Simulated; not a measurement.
# Molecular dynamics of CO + ClH3Si

Input file:

```yaml
crystal:
  periodic: [false, false, false]
  atoms:
    - { symbol: C, position_ang: [0.088134, -0.295294, -2.303168] }
    - { symbol: O, position_ang: [0.608263, 0.031796, -3.274497] }
    - { symbol: Si, position_ang: [-0.238565, -0.034264, 1.148838] }
    - { symbol: Cl, position_ang: [1.272267, 1.269588, 0.495488] }
    - { symbol: H, position_ang: [-0.344936, 0.110009, 2.630719] }
    - { symbol: H, position_ang: [0.140174, -1.431052, 0.797868] }
    - { symbol: H, position_ang: [-1.525238, 0.349317, 0.504751] }
basis:
  gaussian: { orbitals: "6-31G*" }
hamiltonian:
  xc: blyp
  dispersion: d4
md:
  timestep: 0.25
  n_steps: 150
  ensemble: nvt_nose_hoover
  temperature: 500.0
  initial_velocities: maxwell_boltzmann
  seed: 980853
scf:
  lower_state_search: "off"
```

Launched with:

```bash
$ dft run input.yaml --threads 1 --pin off --max-ram 2048MiB --backend cpu --events-out ev --progress --plain --runs-dir out
```

It starts from a relaxed structure.

Output, in part (one step line in 3, the closing report, with atoms numbered from 0):

```
md step     0: t =     0.00 fs  T =   500.0 K  F+E_penalty+E_count = -23531.83805862 eV  E_kin = 0.323150 eV  conserved = -23531.51490862 eV  (15 SCF iters)
md step     3: t =     0.75 fs  T =   482.1 K  F+E_penalty+E_count = -23531.82646223 eV  E_kin = 0.311572 eV  conserved = -23531.51489013 eV  (21 SCF iters)
md step     6: t =     1.50 fs  T =   433.1 K  F+E_penalty+E_count = -23531.79469359 eV  E_kin = 0.279883 eV  conserved = -23531.51481228 eV  (21 SCF iters)
md step     9: t =     2.25 fs  T =   370.1 K  F+E_penalty+E_count = -23531.75390215 eV  E_kin = 0.239208 eV  conserved = -23531.51470082 eV  (21 SCF iters)
md step    12: t =     3.00 fs  T =   317.3 K  F+E_penalty+E_count = -23531.71963219 eV  E_kin = 0.205045 eV  conserved = -23531.51460522 eV  (21 SCF iters)
md step    15: t =     3.75 fs  T =   294.7 K  F+E_penalty+E_count = -23531.70502718 eV  E_kin = 0.190488 eV  conserved = -23531.51457419 eV  (21 SCF iters)
md step    18: t =     4.50 fs  T =   309.1 K  F+E_penalty+E_count = -23531.71433977 eV  E_kin = 0.199778 eV  conserved = -23531.51462343 eV  (21 SCF iters)
md step    21: t =     5.25 fs  T =   350.1 K  F+E_penalty+E_count = -23531.74087247 eV  E_kin = 0.226248 eV  conserved = -23531.51472405 eV  (21 SCF iters)
md step    24: t =     6.00 fs  T =   396.2 K  F+E_penalty+E_count = -23531.77075086 eV  E_kin = 0.256077 eV  conserved = -23531.51482432 eV  (21 SCF iters)
md step    27: t =     6.75 fs  T =   425.9 K  F+E_penalty+E_count = -23531.78992459 eV  E_kin = 0.275257 eV  conserved = -23531.51488060 eV  (21 SCF iters)
md step    30: t =     7.50 fs  T =   426.3 K  F+E_penalty+E_count = -23531.79013334 eV  E_kin = 0.275538 eV  conserved = -23531.51487808 eV  (21 SCF iters)
md step    33: t =     8.25 fs  T =   397.2 K  F+E_penalty+E_count = -23531.77119170 eV  E_kin = 0.256719 eV  conserved = -23531.51482774 eV  (21 SCF iters)
md step    36: t =     9.00 fs  T =   348.7 K  F+E_penalty+E_count = -23531.73969556 eV  E_kin = 0.225368 eV  conserved = -23531.51475347 eV  (21 SCF iters)
md step    39: t =     9.75 fs  T =   296.5 K  F+E_penalty+E_count = -23531.70581046 eV  E_kin = 0.191625 eV  conserved = -23531.51467973 eV  (21 SCF iters)
md step    42: t =    10.50 fs  T =   256.5 K  F+E_penalty+E_count = -23531.67981909 eV  E_kin = 0.165754 eV  conserved = -23531.51462560 eV  (21 SCF iters)
md step    45: t =    11.25 fs  T =   240.5 K  F+E_penalty+E_count = -23531.66939829 eV  E_kin = 0.155425 eV  conserved = -23531.51460181 eV  (13 SCF iters)
md step    48: t =    12.00 fs  T =   253.8 K  F+E_penalty+E_count = -23531.67794685 eV  E_kin = 0.164040 eV  conserved = -23531.51461258 eV  (13 SCF iters)
md step    51: t =    12.75 fs  T =   294.1 K  F+E_penalty+E_count = -23531.70394577 eV  E_kin = 0.190092 eV  conserved = -23531.51465574 eV  (21 SCF iters)
md step    54: t =    13.50 fs  T =   352.0 K  F+E_penalty+E_count = -23531.74127614 eV  E_kin = 0.227477 eV  conserved = -23531.51472298 eV  (21 SCF iters)
md step    57: t =    14.25 fs  T =   412.7 K  F+E_penalty+E_count = -23531.78046585 eV  E_kin = 0.266744 eV  conserved = -23531.51479974 eV  (21 SCF iters)
md step    60: t =    15.00 fs  T =   459.9 K  F+E_penalty+E_count = -23531.81085568 eV  E_kin = 0.297251 eV  conserved = -23531.51486531 eV  (21 SCF iters)
md step    63: t =    15.75 fs  T =   479.8 K  F+E_penalty+E_count = -23531.82354501 eV  E_kin = 0.310108 eV  conserved = -23531.51489674 eV  (21 SCF iters)
md step    66: t =    16.50 fs  T =   466.3 K  F+E_penalty+E_count = -23531.81459012 eV  E_kin = 0.301376 eV  conserved = -23531.51487633 eV  (21 SCF iters)
md step    69: t =    17.25 fs  T =   424.5 K  F+E_penalty+E_count = -23531.78733313 eV  E_kin = 0.274385 eV  conserved = -23531.51480306 eV  (21 SCF iters)
md step    72: t =    18.00 fs  T =   370.8 K  F+E_penalty+E_count = -23531.75231948 eV  E_kin = 0.239650 eV  conserved = -23531.51470116 eV  (21 SCF iters)
md step    75: t =    18.75 fs  T =   327.0 K  F+E_penalty+E_count = -23531.72376832 eV  E_kin = 0.211345 eV  conserved = -23531.51461606 eV  (21 SCF iters)
md step    78: t =    19.50 fs  T =   311.2 K  F+E_penalty+E_count = -23531.71338549 eV  E_kin = 0.201142 eV  conserved = -23531.51459068 eV  (21 SCF iters)
md step    81: t =    20.25 fs  T =   328.7 K  F+E_penalty+E_count = -23531.72456883 eV  E_kin = 0.212440 eV  conserved = -23531.51463929 eV  (21 SCF iters)
md step    84: t =    21.00 fs  T =   369.2 K  F+E_penalty+E_count = -23531.75062323 eV  E_kin = 0.238587 eV  conserved = -23531.51473528 eV  (21 SCF iters)
md step    87: t =    21.75 fs  T =   412.2 K  F+E_penalty+E_count = -23531.77829047 eV  E_kin = 0.266380 eV  conserved = -23531.51482959 eV  (21 SCF iters)
md step    90: t =    22.50 fs  T =   437.3 K  F+E_penalty+E_count = -23531.79431503 eV  E_kin = 0.282598 eV  conserved = -23531.51488107 eV  (21 SCF iters)
md step    93: t =    23.25 fs  T =   432.7 K  F+E_penalty+E_count = -23531.79111171 eV  E_kin = 0.279657 eV  conserved = -23531.51487522 eV  (21 SCF iters)
md step    96: t =    24.00 fs  T =   398.9 K  F+E_penalty+E_count = -23531.76895427 eV  E_kin = 0.257801 eV  conserved = -23531.51482314 eV  (21 SCF iters)
md step    99: t =    24.75 fs  T =   346.3 K  F+E_penalty+E_count = -23531.73466192 eV  E_kin = 0.223812 eV  conserved = -23531.51474892 eV  (21 SCF iters)
md step   102: t =    25.50 fs  T =   290.6 K  F+E_penalty+E_count = -23531.69836704 eV  E_kin = 0.187791 eV  conserved = -23531.51467708 eV  (21 SCF iters)
md step   105: t =    26.25 fs  T =   247.1 K  F+E_penalty+E_count = -23531.67006453 eV  E_kin = 0.159718 eV  conserved = -23531.51462608 eV  (21 SCF iters)
md step   108: t =    27.00 fs  T =   227.2 K  F+E_penalty+E_count = -23531.65696974 eV  E_kin = 0.146810 eV  conserved = -23531.51460558 eV  (13 SCF iters)
md step   111: t =    27.75 fs  T =   235.2 K  F+E_penalty+E_count = -23531.66203037 eV  E_kin = 0.152029 eV  conserved = -23531.51461785 eV  (13 SCF iters)
md step   114: t =    28.50 fs  T =   268.8 K  F+E_penalty+E_count = -23531.68354767 eV  E_kin = 0.173702 eV  conserved = -23531.51465889 eV  (21 SCF iters)
md step   117: t =    29.25 fs  T =   318.9 K  F+E_penalty+E_count = -23531.71574349 eV  E_kin = 0.206079 eV  conserved = -23531.51471917 eV  (21 SCF iters)
md step   120: t =    30.00 fs  T =   372.4 K  F+E_penalty+E_count = -23531.75012208 eV  E_kin = 0.240685 eV  conserved = -23531.51478539 eV  (21 SCF iters)
md step   123: t =    30.75 fs  T =   415.2 K  F+E_penalty+E_count = -23531.77748830 eV  E_kin = 0.268340 eV  conserved = -23531.51484025 eV  (21 SCF iters)
md step   126: t =    31.50 fs  T =   435.7 K  F+E_penalty+E_count = -23531.79041218 eV  E_kin = 0.281617 eV  conserved = -23531.51486579 eV  (21 SCF iters)
md step   129: t =    32.25 fs  T =   429.1 K  F+E_penalty+E_count = -23531.78568669 eV  E_kin = 0.277297 eV  conserved = -23531.51484982 eV  (21 SCF iters)
md step   132: t =    33.00 fs  T =   399.2 K  F+E_penalty+E_count = -23531.76598530 eV  E_kin = 0.258032 eV  conserved = -23531.51479169 eV  (21 SCF iters)
md step   135: t =    33.75 fs  T =   359.3 K  F+E_penalty+E_count = -23531.73972507 eV  E_kin = 0.232205 eV  conserved = -23531.51470978 eV  (21 SCF iters)
md step   138: t =    34.50 fs  T =   326.9 K  F+E_penalty+E_count = -23531.71841565 eV  E_kin = 0.211291 eV  conserved = -23531.51463858 eV  (21 SCF iters)
md step   141: t =    35.25 fs  T =   317.3 K  F+E_penalty+E_count = -23531.71187879 eV  E_kin = 0.205091 eV  conserved = -23531.51461422 eV  (21 SCF iters)
md step   144: t =    36.00 fs  T =   335.6 K  F+E_penalty+E_count = -23531.72338039 eV  E_kin = 0.216880 eV  conserved = -23531.51465269 eV  (21 SCF iters)
md step   147: t =    36.75 fs  T =   373.5 K  F+E_penalty+E_count = -23531.74761591 eV  E_kin = 0.241398 eV  conserved = -23531.51473545 eV  (21 SCF iters)
md step   150: t =    37.50 fs  T =   413.6 K  F+E_penalty+E_count = -23531.77317001 eV  E_kin = 0.267282 eV  conserved = -23531.51482069 eV  (21 SCF iters)
Total energy: -23531.77346898 eV, -864.7767245759 hartree
Atom 0 at    -0.118097    -0.234988    -2.363308 Å, force    -2.417172    -0.833146     1.572401 eV/Å
Atom 1 at     0.793831     0.080813    -2.940516 Å, force     2.419479     0.820987    -1.622878 eV/Å
Atom 2 at    -0.211029    -0.051065     1.152627 Å, force    -0.296301    -0.037903     0.202938 eV/Å
Atom 3 at     1.234896     1.242679     0.357430 Å, force    -0.003222    -0.051165     0.035946 eV/Å
Atom 4 at    -0.107252    -0.019544     2.644383 Å, force     0.052065     0.062116    -0.052252 eV/Å
Atom 5 at     0.011968    -1.455584     0.703206 Å, force     0.074935     0.069056    -0.109696 eV/Å
Atom 6 at    -1.575592     0.421314     0.751126 Å, force     0.170215    -0.029946    -0.026460 eV/Å
Dipole moment:    -0.195562    -0.199727     0.061044 e Å
```

The run went to its last step. The conserved energy stayed within 0.048 meV per atom of its start (net change 0.013 meV per atom), so the integration is sound. The mean temperature of the second half is 30 % below the set value. A run of 0.037 ps of so small a system gives no equilibrium averages.

The same pairs are bonded in the first frame and the last. Pairs count as bonded within 1.25 times the sum of covalent radii (0.12 Å more for H–H).

Last frame:

```xyz
7
Properties=species:S:1:pos:R:3
C -0.118 -0.235 -2.363
O 0.794 0.081 -2.941
Si -0.211 -0.051 1.153
Cl 1.235 1.243 0.357
H -0.107 -0.019 2.644
H 0.012 -1.456 0.703
H -1.576 0.421 0.751
```

Run time: 3.2 min on 1 thread of Arm Neoverse V1, on a shared host, peak memory 0.094 GiB.
